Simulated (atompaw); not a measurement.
# Building the PAW (atompaw) potential for cadmium (PBEsol, scalar-relativistic).

Cd, PAW, made with atompaw 4.2.0.5 (PBEsol, scalar-relativistic). Core [Kr], reference 4d10 5s1 5p0 (charge +1). Waves: 5s (bound); 5s channel at -0.6 Ry; 5p (bound, empty); 5p channel at 0.05 Ry; 4d (bound); 4d channel at 0.05 Ry. Local part: troulliermartins scheme with l = 3 at 0 Ry, radius 1.65 bohr. Core correction: smooth core density matched at 1.60 bohr. Augmentation charge: besselshape compensation charge, radius 1.80 bohr; PAW radius 2.30 bohr; waves and projectors: bloechl.

All-electron outer shells of the reference configuration (PBEsol, scalar-relativistic, ld1.x):

```csv
shell,level (eV),outermost node (bohr),outermost maximum (bohr)
4p,-75.76,0.43,0.84
4d,-20.52,0.42,0.98
5s,-13.08,1.06,2.23
5p,-7.31,1.19,2.83
```

(1) Does this generation succeed?

Results:

(1) No. atompaw 4.2.0.5 stopped with "atompaw: The overlap operator has at least one negative eigenvalue!": the overlap operator built from these waves and projectors is not positive definite.

Time and hardware: the atompaw run behind this lasted 1.1 s of wall time on one thread (processor not recorded). Command: `atompaw < Cd.input > Cd.log`.
